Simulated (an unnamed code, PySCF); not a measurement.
Energy difference 2 R1 → P1, each structure at its B3LYP-D3(BJ)/def2-TZVP stationary point, reached from a drawn start (curvature not checked).
R1, HF (SMILES F) (charge 0, multiplicity 1):
```xyz
2

F      0.0000     0.0000     0.4622
H      0.0000     0.0000    -0.4622
```
P1, F2H2 (SMILES F.F) (charge 0, multiplicity 1):
```
atom   x (Å)    y (Å)    z (Å)
----  ------  -------  -------
F     0.0000  -0.2405  -1.6526
H     0.0000  -0.3647  -0.7291
F     0.0000  -0.1430   1.0618
H     0.0000   0.7482   1.3197
```

P less R. No zero-point or thermal terms. One arrangement of each flexible species, with no search for the lowest. No counterpoise correction.

Correlated levels freeze the cores. CBS(a, b) extrapolates the correlation energy as X⁻³ and adds the Hartree–Fock energy of set b.

Programs: unnamed code; PySCF for the D3/D4 terms. No computed number here is a measurement.

The comparison value is -4.63 kcal/mol (CCSD(T)/CBS(aug-cc-pVTZ, aug-cc-pVQZ)). It is a level with limits of its own, not the exact answer.

Order these levels by how close they come to the comparison value for the reaction energy, closest first: BLYP-D3(BJ)/def2-TZVPPD, PBE-D3(BJ)/def2-TZVPPD, SVWN5/def2-TZVPPD. Give each level's value less the comparison value.

BLYP-D3(BJ)/def2-TZVPPD (0.11 kcal/mol), PBE-D3(BJ)/def2-TZVPPD (-0.36 kcal/mol), SVWN5/def2-TZVPPD (-2.99 kcal/mol)
